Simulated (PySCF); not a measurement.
Intended: Cl₂O₂W, singlet, geometry from GFN2-xTB (such geometries of metal compounds can be far from the true shape) (core potentials on W), TPSS/def2-SV(P) (PySCF).

Here is a job for PySCF.
```python
from pyscf import gto, scf, dft

mol = gto.M(
    atom='''
W     0.220708   -0.043837    0.072484
O     1.421067   -0.597577   -0.956774
O     0.715303    0.173252    1.658394
Cl   -0.535690    1.843740   -0.688017
Cl   -1.430390   -1.453238    0.042322
''',
    basis='def2-sv(p)',
    ecp={'W': 'def2-sv(p)'},
    charge=0,
    spin=0,
    verbose=4,
)

mf = dft.RKS(mol)
mf.xc = 'tpss'
mf.max_cycles = 200
mf.conv_tol = 1e-2
mf.kernel()
```

Output, abridged:

```
PySCF version 2.14.0

[INPUT] verbose = 4
[INPUT] num. atoms = 5
[INPUT] num. electrons = 64
[INPUT] charge = 0
[INPUT] spin (= nelec alpha-beta = 2S) = 0
[INPUT] symmetry False subgroup None
[INPUT] Mole.unit = angstrom
[INPUT] Symbol           X                Y                Z      unit          X                Y                Z       unit  Magmom
[INPUT]  1 W      0.220708000000  -0.043837000000   0.072484000000 AA    0.417077673501  -0.082839924123   0.136974908413 Bohr   0.0
[INPUT]  2 O      1.421067000000  -0.597577000000  -0.956774000000 AA    2.685427434657  -1.129256868339  -1.808040823105 Bohr   0.0
[INPUT]  3 O      0.715303000000   0.173252000000   1.658394000000 AA    1.351726766080   0.327398830533   3.133910466622 Bohr   0.0
[INPUT]  4 Cl    -0.535690000000   1.843740000000  -0.688017000000 AA   -1.012307387668   3.484163644906  -1.300163699045 Bohr   0.0
[INPUT]  5 Cl    -1.430390000000  -1.453238000000   0.042322000000 AA   -2.703045351317  -2.746221813811   0.079976989044 Bohr   0.0

nuclear repulsion = 334.248325505764
number of shells = 39
number of NR pGTOs = 170
number of NR cGTOs = 89
basis = def2-sv(p)
ecp = {'W': 'def2-sv(p)'}

******** <class 'pyscf.dft.rks.RKS'> ********
method = RKS
initial guess = minao
damping factor = 0
level_shift factor = 0
DIIS = <class 'pyscf.scf.diis.CDIIS'>
diis_start_cycle = 1
diis_space = 8
diis_damp = 0
SCF conv_tol = 0.01
SCF conv_tol_grad = None
SCF max_cycles = 50
direct_scf = True
direct_scf_tol = 1e-13
XC library pyscf.dft.libxc version 7.1.2
    S. Lehtola, C. Steigemann, M. J. T. Oliveira, and M. A. L. Marques,  SoftwareX 7, 1–5 (2018)
XC functionals = tpss
    J. Tao, J. P. Perdew, V. N. Staroverov, and G. E. Scuseria,  Phys. Rev. Lett. 91, 146401 (2003)
    J. P. Perdew, J. Tao, V. N. Staroverov, and G. E. Scuseria,  J. Chem. Phys. 120, 6898 (2004)
    J. Tao, J. P. Perdew, V. N. Staroverov, and G. E. Scuseria,  Phys. Rev. Lett. 91, 146401 (2003)
    J. P. Perdew, J. Tao, V. N. Staroverov, and G. E. Scuseria,  J. Chem. Phys. 120, 6898 (2004)
radial grids:
    Treutler-Ahlrichs [JCP 102, 346 (1995); DOI:10.1063/1.469408] (M4) radial grids

becke partition: Becke, JCP 88, 2547 (1988); DOI:10.1063/1.454033
pruning grids: <function nwchem_prune>
grids dens level: 3
symmetrized grids: False
atomic radii adjust function: <function treutler_atomic_radii_adjust>
small_rho_cutoff = 0
<class 'pyscf.dft.rks.RKS'> does not have attributes  max_cycles
Set gradient conv threshold to 0.1
Initial guess from minao.
tot grids = 90232
init E= -1125.64380933094
  HOMO = -0.537073885908657  LUMO = -0.334836302746786  gap/eV = 5.50316
cycle= 1 E= -1137.2257978009  delta_E= -11.6  |g|= 1.63  |ddm|= 7.23
  HOMO = -0.0565769899954016  LUMO = -0.0349927279730226  gap/eV = 0.58734
cycle= 2 E= -1126.68790543431  delta_E= 10.5  |g|=  5.7  |ddm|= 8.27
  HOMO = -0.262394992132911  LUMO = -0.0790710074555666  gap/eV = 4.98850
cycle= 3 E= -1137.6964429556  delta_E=  -11  |g|= 0.555  |ddm|= 7.98
  HOMO = -0.329292244003151  LUMO = -0.170093434527827  gap/eV = 4.33202
cycle= 4 E= -1137.76959448323  delta_E= -0.0732  |g|= 0.227  |ddm|= 0.82
  HOMO = -0.302365982113741  LUMO = -0.147143123689593  gap/eV = 4.22383
cycle= 5 E= -1137.77994063275  delta_E= -0.0103  |g|= 0.0493  |ddm|= 0.235
  HOMO = -0.297381230559988  LUMO = -0.143154059216325  gap/eV = 4.19674
cycle= 6 E= -1137.780149425  delta_E= -0.000209  |g|= 0.0338  |ddm|= 0.0576
  HOMO = -0.299691977199879  LUMO = -0.150719800495772  gap/eV = 4.05374
Extra cycle  E= -1137.7774093962  delta_E= 0.00274  |g|= 0.117  |ddm|= 0.121
converged SCF energy = -1137.7774093962
```

Task: What went wrong, and how is it mended?

Result: mf.max_cycles is no attribute (max_cycle is), and conv_tol is loose. The run ends without an error, but with the wrong result: -1137.77741 Eh against -1137.78043 Eh for the correct input (1.90 kcal/mol). Mend: drop both lines.
```diff
 mf.xc = 'tpss'
-mf.max_cycles = 200
-mf.conv_tol = 1e-2
 mf.kernel()
```
